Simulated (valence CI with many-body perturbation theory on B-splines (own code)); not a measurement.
## Th XVIII in brief

Calculated by relativistic CI+MBPT: five valence electrons over a frozen Dirac-Fock core [Xe] 4f14, radial functions for each j: 7 s, 7 p, 8 d, 6 f, 4 g, 1 h, with the one-electron correlation potential Σ1 (screened to all orders), the two-electron term Σ2, the three-electron term Σ3, Breit, model QED; selected single and double excitations, second order for the rest, scaled by the run's own slope (own B-spline code, finite nucleus).

No measured levels were compared; by estimate terms of the open shell hold to 2 to 4 % of their energy, and close levels can change places. Among the levels kept, up to 380 cm⁻¹ of a level comes from second order outside the variational space, and about a tenth of that is noise between levels of different J, which matters for small intervals. Only levels of the ground parity were solved; by the run's estimate the other parity begins above the list, which can be wrong where configurations are misplaced.

Levels are named by their leading jj configuration (3d3/2^4 stands for four electrons in 3d with j = 3/2), which in mixed levels can hold well under half, so a name can repeat and another be missing.

Rates and lifetimes use the calculated energies. Strong lines usually hold to 10 to 20 %, long lifetimes can be off by a factor of two.

(1) What is the ground level?

(2) How well does LS coupling describe the low levels?

(3) What is the ionisation energy?

## Answers

(1) (5d3/2^4 5d5/2) J=5/2, composition 29 % 5d5 4P + 20 % 5d5 6S + 19 % 5d5 2D, g = 1.415.

(2) Among the lowest 20 levels the leading LS term, summed over configurations, holds 49 % on average. For single configurations the figures are 48 % in LS and 92 % in jj coupling. Terms mix most in the J = 5/2 level at 0.000 eV, where the leading one holds 29 %.

(3) 389.55 eV; NIST lists 389 ± 3 eV (theoretical).

Cost: the run behind this took 7.2 min of wall time on one thread of Arm Neoverse N1. The host was shared with other jobs.
